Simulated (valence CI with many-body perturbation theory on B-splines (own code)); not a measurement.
Valence orbitals of Rn LVI

Calculated by valence CI with perturbative core correlation (CI+MBPT): three valence electrons over a frozen Dirac-Fock core [Ar] 3d10, radial functions for each j: 11 s, 11 p, 10 d, 8 f, 5 g, 2 h, with the one-electron correlation potential Σ1 (screened to all orders), the two-electron term Σ2, the three-electron term Σ3, Breit, model QED; selected single and double excitations, second order for the rest, scaled by the run's own slope (own B-spline code, finite nucleus).

The last digits are not significant, and no measured levels were compared; by estimate large intervals hold to a few tenths of a per cent, small ones and those within an open d or f shell to about a per cent.

These are the spectroscopic orbitals of the CI (the correlating ones are not listed), shaped by the core and the other valence electrons. h is the expectation value of the core's Dirac-Fock operator, without the valence repulsion; Σ1 is computed up to l = 3 at one energy for each symmetry, that of its lowest orbital but kept below the first core excitation, so for empty shells it is not the orbital's own correlation shift; Breit and QED include the response of the core, and the two lowest orbitals of each symmetry also the frequency dependence of Breit exchange, which makes a step in that column.

| Orbital | h (hartree) | Σ1 (cm⁻¹) | Breit (cm⁻¹) | QED (cm⁻¹) | ⟨r⟩ (bohr) |
| --- | --- | --- | --- | --- | --- |
| 4s1/2 | -138.98 | -16084 | 27926 | 21302 | 0.3174 |
| 5s1/2 | -83.678 | -5964 | 12661 | 9936 | 0.5275 |
| 6s1/2 | -55.911 | -2926 | 6655 | 5356 | 0.7926 |
| 7s1/2 | -39.99 | -1679 | 3978 | 3224 | 1.111 |
| 8s1/2 | -30.017 | -1059 | 2569 | 2090 | 1.482 |
| 9s1/2 | -23.357 | -712 | 1755 | 1432 | 1.907 |
| 4p1/2 | -134.22 | -17445 | 43790 | 2044 | 0.3123 |
| 5p1/2 | -81.341 | -6498 | 19998 | 965 | 0.5274 |
| 6p1/2 | -54.608 | -3239 | 10673 | 532 | 0.7957 |
| 7p1/2 | -39.192 | -1873 | 6435 | 323 | 1.117 |
| 8p1/2 | -29.494 | -1187 | 4179 | 211 | 1.493 |
| 9p1/2 | -22.997 | -802 | 2867 | 145 | 1.921 |
| 4p3/2 | -125.88 | -14187 | 23951 | 3434 | 0.3345 |
| 5p3/2 | -77.385 | -5671 | 11150 | 1634 | 0.5555 |
| 6p3/2 | -52.42 | -2912 | 6777 | 906 | 0.8299 |
| 7p3/2 | -37.857 | -1712 | 4123 | 554 | 1.158 |
| 8p3/2 | -28.619 | -1097 | 2695 | 363 | 1.539 |
| 9p3/2 | -22.393 | -747 | 1858 | 251 | 1.974 |
| 4d3/2 | -118.8 | -16822 | 19869 | -849 | 0.3199 |
| 5d3/2 | -73.978 | -6526 | 9389 | -370 | 0.5473 |
| 6d3/2 | -50.524 | -3329 | 5172 | -197 | 0.8278 |
| 7d3/2 | -36.693 | -1953 | 3161 | -117 | 1.162 |
| 8d3/2 | -27.854 | -1251 | 2073 | -75.9 | 1.549 |
| 4d5/2 | -117.04 | -15541 | 12693 | 68.8 | 0.3257 |
| 5d5/2 | -73.116 | -6026 | 5748 | 67.6 | 0.5546 |
| 6d5/2 | -50.037 | -3077 | 3181 | 47.4 | 0.8365 |
| 7d5/2 | -36.392 | -1808 | 1926 | 32.6 | 1.172 |
| 8d5/2 | -27.655 | -1159 | 1256 | 22.9 | 1.561 |
| 4f5/2 | -109.6 | -15983 | 8720 | -668 | 0.2925 |
| 5f5/2 | -69.786 | -5263 | 3718 | -318 | 0.5287 |
| 6f5/2 | -48.224 | -2638 | 1947 | -177 | 0.8167 |
| 7f5/2 | -35.29 | -1554 | 1162 | -109 | 1.158 |
| 4f7/2 | -109.09 | -15025 | 3982 | -290 | 0.2950 |
| 5f7/2 | -69.499 | -4969 | 1746 | -125 | 0.5318 |
| 6f7/2 | -48.054 | -2505 | 947 | -66.6 | 0.8203 |
| 7f7/2 | -35.182 | -1482 | 574 | -40.1 | 1.162 |
| 5g7/2 | -67.704 |  | 467 | -84.8 | 0.4800 |
| 6g7/2 | -47.052 |  | 375 | -57.9 | 0.7714 |
| 7g7/2 | -34.565 |  | 261 | -39.2 | 1.117 |
| 5g9/2 | -67.582 |  | 40.2 | 3.5 | 0.4815 |
| 6g9/2 | -46.98 |  | 34.5 | -6.0 | 0.7731 |
| 7g9/2 | -34.519 |  | 22.1 | -6.3 | 1.118 |
| 6h9/2 | -46.788 |  |  |  | 0.6920 |
| 6h11/2 | -46.741 |  |  |  | 0.6931 |

Among the shells of the start configuration 4s2 4p1, Σ1 is largest in size for 4p1/2, where it is 0.059 % of h.

Lowest root of each symmetry, sizes in configuration state functions:

| J | Parity | Roots | Reference | Variational | Second order | Change by selected CI (cm⁻¹) | Change by second order (cm⁻¹) |
| --- | --- | --- | --- | --- | --- | --- | --- |
| 1/2 | even | 13 | 79 | 9540 | 11035 | -3012 | 0 |
| 3/2 | even | 21 | 133 | 16682 | 12706 | -1841 | 0 |
| 5/2 | even | 23 | 148 | 20823 | 16008 | -2587 | 0 |
| 7/2 | even | 16 | 121 | 19804 | 18261 | -3630 | -3 |
| 9/2 | even | 9 | 83 | 14285 | 19994 | -4286 | -3 |
| 11/2 | even | 2 | 40 | 7572 | 15683 | -2668 | -5 |
| 1/2 | odd | 14 | 79 | 10725 | 6707 | -3052 | 0 |
| 3/2 | odd | 25 | 131 | 19581 | 12800 | -2845 | 0 |
| 5/2 | odd | 26 | 139 | 23396 | 13407 | -2825 | -1 |
| 7/2 | odd | 22 | 118 | 22811 | 15313 | -2987 | -1 |
| 9/2 | odd | 13 | 77 | 18737 | 15502 | -1676 | -1 |
| 11/2 | odd | 6 | 41 | 12092 | 15254 | -4580 | -3 |
| 13/2 | odd | 2 | 14 | 6205 | 13306 | -4015 | -3 |

Cost: the run behind this took 98 s of wall time on one thread of Arm Neoverse V1. The host was shared with other jobs, which can slow a run.
